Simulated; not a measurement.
Two members of one family (Series InEt2X), computed with an electronic-structure code in the gas phase; def2 core potentials for In, no spin–orbit coupling. The two geometries come from different levels. A negative affinity means that the extra electron isn't bound at that geometry and level; within about 0.2 eV of zero the sign isn't settled. Binding counts from free atoms in the multiplicity of their measured ground term, without zero-point energy. Sets without diffuse functions give affinities that are too small. A dash marks a value that wasn't run or was left out as unsound. The structures are stationary points that may keep the symmetry of their start. Remarks come from the PBE and PBE0 runs and from stability tests at other levels; not every state was tested. A HOMO above zero means that the electron is unbound at that level and held by the basis, or that self-interaction error raises the level; the energy of removing that electron tells which.

First: InEt2(OiPr) (singlet, charge 0, PBE0-D4/def2-SVP geometry).

Cartesian coordinates in Å:
```
In -1.0685 0.5333 -0.5160
C -3.0503 -0.3206 -0.3692
C -3.0202 -1.7992 -0.0036
H -3.5962 -0.1353 -1.3079
H -3.5652 0.2709 0.4078
H -4.0357 -2.1903 0.1821
H -2.5808 -2.4108 -0.8073
H -2.4174 -1.9842 0.8969
C 0.0574 2.1479 -1.4355
C 0.9741 1.6795 -2.5628
H 0.6411 2.6111 -0.6232
H -0.6541 2.9085 -1.7916
H 1.5550 2.5180 -2.9857
H 1.7024 0.9277 -2.2191
H 0.4130 1.2297 -3.3972
O 0.1123 -0.6645 0.6226
C 1.4380 -0.3998 0.9670
C 2.1391 -1.7207 1.2537
C 1.5081 0.5416 2.1645
H 1.9847 0.0916 0.1285
H 1.6400 -2.2324 2.0922
H 3.2007 -1.5752 1.5113
H 2.0783 -2.3788 0.3745
H 1.0280 1.5063 1.9281
H 0.9705 0.0991 3.0188
H 2.5456 0.7468 2.4712
```

```csv
level,HOMO (eV),LUMO (eV),gap (eV),vertical EA (eV),binding per atom (eV)
PBE-D4/def2-SVP,-5.27,-1.49,3.78,–,4.03
PBE-D4/def2-TZVP,-5.41,-1.61,3.81,-0.23,4.00
r2SCAN-D4/def2-TZVP,-5.66,-1.36,4.29,–,3.94
PBE0-D4/def2-SVP,-6.65,-0.80,5.86,–,3.98
PBE0-D4/def2-TZVP,-6.74,-0.91,5.83,-0.30,3.95
```

Remarks: HOMO above zero (-1 doublet).

Second: InEt2(iBu) (singlet, charge 0, r2SCAN-D4/def2-SVP geometry).

```xyz
28

In    0.227    0.694   -0.247
C     2.330    1.340   -0.275
C     2.503    2.835   -0.557
H     2.844    0.744   -1.050
H     2.794    1.067    0.689
H     3.568    3.131   -0.596
H     2.057    3.129   -1.523
H     2.031    3.463    0.220
C    -0.966    0.905   -2.083
C    -2.455    0.609   -1.932
H    -0.504    0.234   -2.832
H    -0.800    1.927   -2.471
H    -3.003    0.707   -2.888
H    -2.636   -0.416   -1.564
H    -2.941    1.292   -1.213
C    -0.693   -0.112    1.592
C    -0.538   -1.633    1.701
C     0.933   -2.050    1.715
C    -1.295   -2.357    0.589
H    -1.761    0.168    1.607
H    -0.214    0.386    2.453
H    -0.980   -1.963    2.666
H     1.422   -1.805    0.752
H     1.051   -3.135    1.872
H     1.495   -1.528    2.507
H    -0.877   -2.100   -0.405
H    -2.360   -2.077    0.576
H    -1.232   -3.452    0.696
```

Estimate the same table for the second.


```tsv
level	HOMO (eV)	LUMO (eV)	gap (eV)	vertical EA (eV)	binding per atom (eV)
PBE-D4/def2-SVP	-5.18	-1.61	3.58	–	4.01
PBE-D4/def2-TZVP	-5.26	-1.72	3.54	-0.15	3.98
r2SCAN-D4/def2-TZVP	-5.45	-1.47	3.98	–	3.93
PBE0-D4/def2-SVP	-6.33	-0.88	5.45	–	3.98
PBE0-D4/def2-TZVP	-6.36	-0.97	5.38	-0.24	3.95
```

Remarks: HOMO above zero (-1 doublet).

Wall time of the runs: PBE-D4/def2-SVP single point (2 runs, 26 to 28 atoms), 3.5 to 4.3 s each; PBE0-D4/def2-SVP single point (2 runs, 26 to 28 atoms), 6 to 7 s each; r2SCAN-D4/def2-TZVP single point (3 runs, 26 to 28 atoms), 13 s to 1.7 min each; PBE-D4/def2-TZVP single point (6 runs, 26 to 28 atoms), 6.5 to 43 s each; PBE0-D4/def2-SVP relaxation (26 atoms), 61 s; PBE0-D4/def2-TZVP single point (8 runs, 26 to 28 atoms), 14 s to 3.7 min each; r2SCAN-D4/def2-SVP relaxation (28 atoms), 3 min. They ran on 4 threads of Arm Neoverse V1 or Arm Neoverse V2. Launch command: `dft run in.yaml --threads 4 --pin off --events-out ev --progress --plain --max-ram 6963MiB`. The times give a sense of scale, and aren't a controlled comparison. The hosts were shared, and the program was a development build.
